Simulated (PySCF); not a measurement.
# Finite-field polarisability of Zn⁺ (zinc, charge +1)

[Ar] 3d10 4s1, 2S determinant. All numbers are calculated (PySCF 2.14, scalar relativity by spin-free X2C-1e, in aug-cc-pwCVTZ-DK). Frozen: [Ar]. Energy changes in a uniform field (μhartree):

```json
{"axis": "x", "F (au)": "0.0029", "HF": "-99.651", "MP2": "-76.560", "CCSD": "-82.872", "CCSD(T)": "-81.298"}
{"axis": "x", "F (au)": "0.0058", "HF": "-398.564", "MP2": "-306.336", "CCSD": "-331.514", "CCSD(T)": "-325.226"}
```

Task: Derive α along x at CCSD(T) from the two fields.

Result: With ΔE = −αF²/2 − γF⁴/24, α = −(16 ΔE(F) − ΔE(2F))/(6F²) = 19.33 bohr³.

Task: And the mean polarisability at each level?

Result: HF 23.70, MP2 18.20, CCSD 19.71, CCSD(T) 19.33 bohr³.

The PySCF run behind this needed 11 min (wall time) on one thread of Arm Neoverse V1. The host was shared with other jobs. Work shared with other runs, such as the integrals, isn't counted.
